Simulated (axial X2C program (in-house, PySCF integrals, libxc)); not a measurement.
**Which molecule has these constants?**

Computed with an in-house relativistic program for diatomic molecules, spin-free (one-electron X2C) or two-component (2c: spin–orbit coupling with atomic mean-field Coulomb and Gaunt terms, which also bring small scalar terms), in Dyall basis sets with cores contracted in-house; open shells are unrestricted.

A two-component PBE0 calculation in a Dyall 3-zeta basis gave Re = 3.682 Å, ωe = 106.7 cm⁻¹, De = 0.58 eV, dipole magnitude 3.58 D, Ω = 0.

Question: Which molecule is it?
A. NaK
B. NaCs
C. NaFr
D. LiNa
E. NaRb

Answer: E. The others have NaCs 3.896 Å and 98.2 cm⁻¹ (Ω = 0); NaFr 3.878 Å and 96.3 cm⁻¹ (Ω = 0); LiNa 2.919 Å and 253.7 cm⁻¹ (Ω = 0); NaK 3.537 Å and 123.8 cm⁻¹ (Ω = 0).

Each entry is the lowest single determinant of a limited PBE0 search at one distance. De goes to single-determinant-based atoms at the same level (for ions the charge split of lowest energy) and is withheld (n/a) where an atom does not fit its ground term or J level. Main or longest-lived isotopes.

Run times: 5 timed runs behind this (inputs of 2 atoms) needed 0.96 to 6.4 s of wall time each (median 3 s), on 1 to 2 threads of various AMD EPYC, Arm Neoverse and Intel Xeon processors. The hosts were shared with other jobs.
